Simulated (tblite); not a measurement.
Parent: `[CH3:1][SiH2:2][SiH2:3][C:4]([F:5])([F:6])[F:7]` with C1–Si2–Si3–C4 -59°, C2H7F3Si2.

The geometries are computed with GFN2-xTB (gas phase). One conformer each, not checked by frequencies here.

| coordinate of the parent | value |
| --- | --- |
| C1–Si2 | 1.901 Å |
| Si2–Si3 | 2.324 Å |
| Si3–C4 | 1.951 Å |
| C4–F5 | 1.346 Å |
| C4–F6 | 1.353 Å |
| C4–F7 | 1.353 Å |
| C1–Si2–Si3 | 110.0° |
| Si2–Si3–C4 | 106.4° |
| Si3–C4–F5 | 113.8° |
| Si3–C4–F6 | 112.2° |
| Si3–C4–F7 | 112.6° |
| F5–C4–F6 | 106.1° |
| F5–C4–F7 | 106.0° |
| F6–C4–F7 | 105.5° |

**Question.** How does the shared frame change in `[CH3:1][SiH2:2][Si@@H:3]([O:4][CH:5]=[O:6])[C:7]([F:8])([F:9])[F:10]` with C1–Si2–Si3–O4 99°, Si2–Si3–O4–C5 -49°, Si3–O4–C5–O6 2°, C3H7F3O2Si2? Atoms pair as C1 = C1, Si2 = Si2, Si3 = Si3, C4 = C7, F5 = F8, F6 = F10, F7 = F9 (parent first).

**Answer.** 
| parent | relative | value in the relative | change |
| --- | --- | --- | --- |
| C1–Si2 | C1–Si2 | 1.896 Å | -0.005 |
| Si2–Si3 | Si2–Si3 | 2.323 Å | -0.001 |
| Si3–C4 | Si3–C7 | 1.945 Å | -0.006 |
| C4–F5 | C7–F8 | 1.343 Å | -0.003 |
| C4–F6 | C7–F10 | 1.350 Å | -0.003 |
| C4–F7 | C7–F9 | 1.352 Å | -0.001 |
| C1–Si2–Si3 | C1–Si2–Si3 | 109.1° | -0.9 |
| Si2–Si3–C4 | Si2–Si3–C7 | 109.8° | +3.4 |
| Si3–C4–F5 | Si3–C7–F8 | 115.1° | +1.3 |
| Si3–C4–F6 | Si3–C7–F10 | 112.5° | +0.3 |
| Si3–C4–F7 | Si3–C7–F9 | 110.7° | -1.9 |
| F5–C4–F6 | F8–C7–F10 | 106.4° | +0.3 |
| F5–C4–F7 | F8–C7–F9 | 105.9° | -0.1 |
| F6–C4–F7 | F10–C7–F9 | 105.6° | +0.1 |

Of the parent's bonds, C1–Si2 and Si3–C4 change most and about equally (-0.006 to -0.005 Å). Bonds of the relative outside the shared frame: Si3–O4 1.677, O4–C5 1.309, C5=O6 1.195 Å. Point group C1 → C1.

**Question.** How does the shared frame change in `[CH3:1][SiH2:2][Si@@H:3]([PH2:4])[C:5]([F:6])([F:7])[F:8]` with C1–Si2–Si3–P4 65°, Si2–Si3–P4–H -51° and 42°, C2H8F3PSi2? Atoms pair as C1 = C1, Si2 = Si2, Si3 = Si3, C4 = C5, F5 = F8, F6 = F7, F7 = F6 (parent first).

**Answer.** 
```csv
parent,relative,value in the relative,change
C1–Si2,C1–Si2,1.901 Å,0.000
Si2–Si3,Si2–Si3,2.347 Å,+0.023
Si3–C4,Si3–C5,1.950 Å,-0.001
C4–F5,C5–F8,1.343 Å,-0.003
C4–F6,C5–F7,1.352 Å,-0.001
C4–F7,C5–F6,1.354 Å,+0.001
C1–Si2–Si3,C1–Si2–Si3,107.4°,-2.6
Si2–Si3–C4,Si2–Si3–C5,104.3°,-2.1
Si3–C4–F5,Si3–C5–F8,114.3°,+0.5
Si3–C4–F6,Si3–C5–F7,112.2°,0.0
Si3–C4–F7,Si3–C5–F6,111.7°,-0.9
F5–C4–F6,F8–C5–F7,106.2°,+0.1
F5–C4–F7,F8–C5–F6,106.3°,+0.3
F6–C4–F7,F7–C5–F6,105.6°,+0.1
```

Of the parent's bonds, Si2–Si3 changes most (+0.023 Å). Bonds of the relative outside the shared frame: Si3–P4 2.242 Å. Point group C1 → C1.

**Question.** How does the shared frame change in `[CH3:1][SiH2:2][Si@H:3]([CH2:4][SiH3:5])[C:6]([F:7])([F:8])[F:9]` with C1–Si2–Si3–C4 177°, Si2–Si3–C4–Si5 -62°, C3H11F3Si3? Atoms pair as C1 = C1, Si2 = Si2, Si3 = Si3, C4 = C6, F5 = F9, F6 = F8, F7 = F7 (parent first).

**Answer.** 
```
    parent    relative  value in the relative  change
    C1–Si2      C1–Si2                1.900 Å  -0.001
   Si2–Si3     Si2–Si3                2.323 Å  -0.001
    Si3–C4      Si3–C6                1.954 Å  +0.003
     C4–F5       C6–F9                1.348 Å  +0.002
     C4–F6       C6–F8                1.355 Å  +0.002
     C4–F7       C6–F7                1.352 Å  -0.001
C1–Si2–Si3  C1–Si2–Si3                 110.4°    +0.4
Si2–Si3–C4  Si2–Si3–C6                 106.4°     0.0
 Si3–C4–F5   Si3–C6–F9                 114.2°    +0.4
 Si3–C4–F6   Si3–C6–F8                 112.6°    +0.4
 Si3–C4–F7   Si3–C6–F7                 112.1°    -0.5
  F5–C4–F6    F9–C6–F8                 105.8°    -0.3
  F5–C4–F7    F9–C6–F7                 106.0°     0.0
  F6–C4–F7    F8–C6–F7                 105.4°    -0.1
```

No shared bond changes by more than 0.004 Å. Bonds of the relative outside the shared frame: Si3–C4 1.899, C4–Si5 1.914 Å. Point group C1 → C1.

**Question.** How does the shared frame change in `[CH3:1][CH2:2][CH2:3][Si@@H:4]([SiH2:5][CH3:6])[C:7]([F:8])([F:9])[F:10]` with C1–C2–C3–Si4 -178°, C2–C3–Si4–Si5 -179°, C3–Si4–Si5–C6 176°, C5H13F3Si2? Atoms pair as C1 = C6, Si2 = Si5, Si3 = Si4, C4 = C7, F5 = F9, F6 = F8, F7 = F10 (parent first).

**Answer.** 
```tsv
parent	relative	value in the relative	change
C1–Si2	C6–Si5	1.898 Å	-0.003
Si2–Si3	Si5–Si4	2.328 Å	+0.004
Si3–C4	Si4–C7	1.961 Å	+0.010
C4–F5	C7–F9	1.347 Å	+0.001
C4–F6	C7–F8	1.352 Å	-0.001
C4–F7	C7–F10	1.354 Å	+0.001
C1–Si2–Si3	C6–Si5–Si4	110.6°	+0.6
Si2–Si3–C4	Si5–Si4–C7	106.2°	-0.2
Si3–C4–F5	Si4–C7–F9	114.8°	+1.0
Si3–C4–F6	Si4–C7–F8	112.2°	0.0
Si3–C4–F7	Si4–C7–F10	111.9°	-0.7
F5–C4–F6	F9–C7–F8	106.0°	-0.1
F5–C4–F7	F9–C7–F10	105.7°	-0.3
F6–C4–F7	F8–C7–F10	105.6°	+0.1
```

Of the parent's bonds, Si3–C4 changes most (+0.010 Å). Bonds of the relative outside the shared frame: C1–C2 1.524, C2–C3 1.532, C3–Si4 1.906 Å. Point group C1 → C1.

Cost: 5 timed runs behind this (GFN2-xTB geometry optimisation; inputs of 14 to 23 atoms) needed 0.48 to 3.8 s of wall time each (median 2.1 s), on one thread of various Arm Neoverse and Intel Xeon processors. The hosts were shared with other jobs, which can slow a run.
